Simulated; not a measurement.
All-electron atom: Lr53+ in [Kr] 4d10 4f3.5 5f0.5 (fractional occupations, a model configuration). Method: Dirac Kohn-Sham, B86b exchange with PBE correlation, spin-unpolarised, spherical densities, point nucleus; open shells fill j = l - 1/2 first; computed with a radial shooting solver on a logarithmic mesh with Libxc functionals.

Normalised radial functions P(r) = r R(r) (large component), r in bohr:

| r | 4d3/2 | 5f5/2 | 5f7/2 |
|---|---|---|---|
| 0.0009274 | 0.0003 | 0.0000 | 0.0000 |
| 0.001198 | 0.0005 | 0.0000 | 0.0000 |
| 0.001547 | 0.0009 | 0.0000 | 0.0000 |
| 0.001999 | 0.0015 | 0.0000 | 0.0000 |
| 0.002582 | 0.0026 | 0.0000 | 0.0000 |
| 0.003336 | 0.0047 | 0.0000 | 0.0000 |
| 0.004343 | 0.0084 | 0.0001 | 0.0000 |
| 0.00561 | 0.0150 | 0.0001 | 0.0001 |
| 0.007247 | 0.0270 | 0.0003 | 0.0002 |
| 0.009362 | 0.0483 | 0.0007 | 0.0005 |
| 0.01209 | 0.0858 | 0.0016 | 0.0012 |
| 0.01562 | 0.1501 | 0.0039 | 0.0031 |
| 0.02018 | 0.2562 | 0.0092 | 0.0076 |
| 0.02607 | 0.4213 | 0.0210 | 0.0180 |
| 0.03367 | 0.6574 | 0.0467 | 0.0412 |
| 0.04349 | 0.9530 | 0.0993 | 0.0899 |
| 0.05618 | 1.2445 | 0.1993 | 0.1845 |
| 0.07258 | 1.3907 | 0.3712 | 0.3503 |
| 0.09375 | 1.1881 | 0.6265 | 0.6015 |
| 0.1211 | 0.4800 | 0.9262 | 0.9037 |
| 0.1564 | -0.6458 | 1.1329 | 1.1251 |
| 0.2021 | -1.7362 | 1.0121 | 1.0307 |
| 0.2631 | -2.1879 | 0.3406 | 0.3862 |
| 0.3399 | -1.7574 | -0.7061 | -0.6558 |
| 0.4391 | -0.9213 | -1.5455 | -1.5208 |
| 0.5672 | -0.2948 | -1.5719 | -1.5814 |
| 0.7326 | -0.0511 | -0.9083 | -0.9295 |
| 0.9464 | -0.0041 | -0.2825 | -0.2938 |
| 1.222 | -0.0001 | -0.0413 | -0.0437 |
| 1.579 | 0.0000 | -0.0023 | -0.0025 |

4d3/2: eigenvalue -3466.6 eV, 1 radial node at r = 0.136 bohr, <r> = 0.271 bohr, 90 % of the charge inside 0.396 bohr. 5f5/2: eigenvalue -1799.3 eV, 1 radial node at r = 0.288 bohr, <r> = 0.494 bohr, 90 % of the charge inside 0.709 bohr. 5f7/2 (empty): eigenvalue -1786.8 eV, 1 radial node at r = 0.291 bohr, <r> = 0.499 bohr, 90 % of the charge inside 0.715 bohr.

Time and hardware: the run behind this took 0.19 s of wall time on one thread of Arm Neoverse N1. The host was shared, so the time is rough.
